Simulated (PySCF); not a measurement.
## CmH: energy against distance

Set-up: PySCF, spin-free X2C with a Gaussian nucleus, basis sets Cm ANO-RCC-VDZP, H ANO-RCC-VDZP. Energies in eV from Cm (5f7 6d1 7s2) + H in their ground configurations at the same level. State: octet, about 7.1 electrons in the 5f shell (Mulliken).

All columns are PBE0. A positive dipole means Cm(−)H(+).

```json
{"R (Å)": "1.696", "E (eV)": "-2.312", "μ (D)": "-1.40", "Mulliken charge on Cm (basis-dependent)": "0.15", "HOMO (eV)": "-4.12", "LUMO (eV)": "-1.12", "Mayer bond order": "0.89", "⟨S²⟩": "15.77"}
{"R (Å)": "1.775", "E (eV)": "-2.533", "μ (D)": "-1.57", "Mulliken charge on Cm (basis-dependent)": "0.16", "HOMO (eV)": "-4.15", "LUMO (eV)": "-1.21", "Mayer bond order": "0.88", "⟨S²⟩": "15.77"}
{"R (Å)": "1.854", "E (eV)": "-2.662", "μ (D)": "-1.76", "Mulliken charge on Cm (basis-dependent)": "0.18", "HOMO (eV)": "-4.19", "LUMO (eV)": "-1.31", "Mayer bond order": "0.87", "⟨S²⟩": "15.77"}
{"R (Å)": "1.913", "E (eV)": "-2.710", "μ (D)": "-1.92", "Mulliken charge on Cm (basis-dependent)": "0.19", "HOMO (eV)": "-4.22", "LUMO (eV)": "-1.38", "Mayer bond order": "0.86", "⟨S²⟩": "15.77"}
{"R (Å)": "1.972", "E (eV)": "-2.724", "μ (D)": "-2.08", "Mulliken charge on Cm (basis-dependent)": "0.20", "HOMO (eV)": "-4.26", "LUMO (eV)": "-1.46", "Mayer bond order": "0.86", "⟨S²⟩": "15.78"}
{"R (Å)": "2.031", "E (eV)": "-2.710", "μ (D)": "-2.25", "Mulliken charge on Cm (basis-dependent)": "0.21", "HOMO (eV)": "-4.30", "LUMO (eV)": "-1.53", "Mayer bond order": "0.86", "⟨S²⟩": "15.78"}
{"R (Å)": "2.110", "E (eV)": "-2.658", "μ (D)": "-2.49", "Mulliken charge on Cm (basis-dependent)": "0.23", "HOMO (eV)": "-4.35", "LUMO (eV)": "-1.62", "Mayer bond order": "0.85", "⟨S²⟩": "15.78"}
{"R (Å)": "2.209", "E (eV)": "-2.549", "μ (D)": "-2.81", "Mulliken charge on Cm (basis-dependent)": "0.25", "HOMO (eV)": "-4.42", "LUMO (eV)": "-1.74", "Mayer bond order": "0.84", "⟨S²⟩": "15.79"}
{"R (Å)": "2.327", "E (eV)": "-2.377", "μ (D)": "-3.21", "Mulliken charge on Cm (basis-dependent)": "0.28", "HOMO (eV)": "-4.50", "LUMO (eV)": "-1.88", "Mayer bond order": "0.84", "⟨S²⟩": "15.79"}
{"R (Å)": "2.485", "E (eV)": "-2.105", "μ (D)": "-3.76", "Mulliken charge on Cm (basis-dependent)": "0.31", "HOMO (eV)": "-4.60", "LUMO (eV)": "-2.05", "Mayer bond order": "0.82", "⟨S²⟩": "15.80"}
```

A fit through these points gives, at Re = 1.971 Å, μ = -2.08 D and dμ/dR = -2.84 D/Å; the reduced mass is 1.004 u.

How strong is the fundamental in the double-harmonic approximation, I = 42.26·(dμ/dR)²/μred km/mol?

I = 42.26·(-2.84)²/1.004 = 339 km/mol at PBE0.

Spin–orbit coupling is left out, which matters for elements this heavy, above all for dissociation energies. The state is the lowest single determinant that the PBE0 search found; with open d or f shells the true ground state can be another one.
